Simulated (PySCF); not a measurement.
# How methods differ on the ionisation energy of Th⁷⁶⁺

Th⁷⁶⁺ [Ne] 3s2 3p2 [3p1/2^2, M_J = 0] → Th⁷⁷⁺ [Ne] 3s2 3p1 [3p1/2^1, M_J = 1/2], as a difference of total energies. Calculation: PySCF 2.14, in an even-tempered Gaussian basis (17 s from 30 bohr⁻², ratio 2.4; 15 p from 39 bohr⁻², ratio 2.4; 4 d from 130 bohr⁻², ratio 2.6; 4 f from 190 bohr⁻², ratio 2.6); the two-component X2C-1e Hamiltonian. Correlated levels: 1s2 frozen; the 50 highest virtual spinors dropped. "Screened" scales the spin-orbit matrix elements by Boettger's factors to mimic the two-electron term; Breit and QED terms are absent.

```tsv
method	ionisation energy (eV)
GHF (spin-free)	10133.5
GMP2 (spin-free)	10134.5
GHF (screened spin-orbit)	10801.5
GMP2 (screened spin-orbit)	10803.3
```

Breit and QED terms and the two-electron picture change are absent.

The spin-free rows relax to the high-spin LS determinant and lack the spin-orbit shift.

The labels give the starting determinants; with spin-orbit coupling the two ends relaxed to ⟨J²⟩ = 0.00, ⟨L²⟩ = 1.38, ⟨S²⟩ = 1.38 and ⟨J²⟩ = 0.75, ⟨L²⟩ = 2.07, ⟨S²⟩ = 0.81.

For comparison: 10790 ± 110 eV (theoretical estimate listed by NIST; NIST Atomic Spectra Database, ionization energies).
